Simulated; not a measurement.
`C[SiH](C)Br` + `BO` → `BO[SiH](C)Br` + CH₄  (ligand exchange at the Si–C bond)

Calculated with an electronic-structure code (gas phase, PBE0-D4/def2-TZVP geometries, no zero-point term in ΔE). CCSD(T)/CBS is the MP2 limit (def2-TZVPP, def2-QZVPP) plus CCSD(T) − MP2 in def2-TZVPP, frozen cores. This one scheme is used for every species. DFT in def2-TZVPP. For Br outer-core shells are correlated without core-valence functions, which leaves a few kJ/mol of doubt a bond. Scalar relativity is left out up to krypton. Each species was taken in one conformer, which may not be the lowest.

```
        level  ΔE (kJ/mol)
       B2PLYP        -98.9
          PBE        -83.5
HF/def2-TZVPP       -110.8
HF/def2-QZVPP       -112.2
```

(1) What does CCSD(T)/CBS give? (Estimate.)

Largest T1 diagnostic among the species: 0.014.

Results:

(1) Computed: -96.0 kJ/mol. The listed levels differ from it by -2.9, 12.5, -14.8, -16.2 kJ/mol.

In def2-TZVPP, CCSD(T) changes the Hartree–Fock value by +15.6 kJ/mol (the triples alone add +1.6 kJ/mol) and MP2 changes it by +14.5 kJ/mol. From PBE to PBE0 (25 % exact exchange), in def2-TZVPP and without D4, ΔE moves by −3.3 kJ/mol.

CCSD(T)/CBS has its own doubt, a few kJ/mol and more with outer-core shells, so smaller differences from it don't rank the levels.

Wall-clock times of runs on species here (5 to 11 atoms): PBE0-D4/def2-TZVPP single point (4 runs), 0.25 to 3 s each; CCSD(T)/def2-TZVPP single point (4 runs), 0.55 s to 3 min each. They ran on 2 to 4 threads of Intel Xeon Platinum 8488C or Intel Xeon at 2.6 GHz (where recorded). Some hosts were shared, so the times are rough. The program was a development build.
